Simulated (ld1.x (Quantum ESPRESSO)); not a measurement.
## Building the PAW potential for europium (PBE, scalar-relativistic).

Eu, PAW, made with ld1.x (Quantum ESPRESSO) 7.5 (PBE, scalar-relativistic). Core [Kr] 4d10, reference 4f7 5s2 5p6 5d0 6s2 6p0. Waves: 5s (bound): rcut 1.80, rcutus 2.45 bohr; 6s (bound): rcut 1.80, rcutus 2.45 bohr; 5p (bound): rcut 2.55, rcutus 3.30 bohr; 6p (bound, empty): rcut 2.55, rcutus 3.30 bohr; 5d (bound, empty): rcut 2.30, rcutus 2.75 bohr; 5d channel at 0.8 Ry: rcut 2.30, rcutus 2.75 bohr; 4f (bound): rcut 0.52, rcutus 0.56 bohr; 4f channel at 1.95 Ry: rcut 0.52, rcutus 0.56 bohr. Local part: all-electron potential smoothed inside 1.50 bohr (lloc = -2). Core correction: a·sin(br)/r model core, default radius (ld1.x builds one for every PAW set, though the input has nlcc=.false.). Augmentation charge: BESSEL, radius 0.90 bohr.

Q: Is the overlap operator S = 1 + Σ q|β⟩⟨β| positive definite (Bessel basis up to 400 Ry)?

A: No: its lowest eigenvalue is -0.527, in the p channel, so the generalised eigenproblem breaks down once the basis is large enough.

Its largest configuration-test error is +38 meV (4f7 5s2 5p6 5d0 6s0 6p0). Test run stopped at test 3 of 7 (negative rho).

The ghost test of this file was not conclusive. Its overlap operator is not positive definite in a basis up to 400 Ry (lowest eigenvalue p -0.53), so the file is unfit for use: the generalised eigenproblem breaks down once the basis is large enough, and its test numbers describe a broken file.

Cost: the run behind this took 1.9 s (wall time) on one thread (processor not recorded).
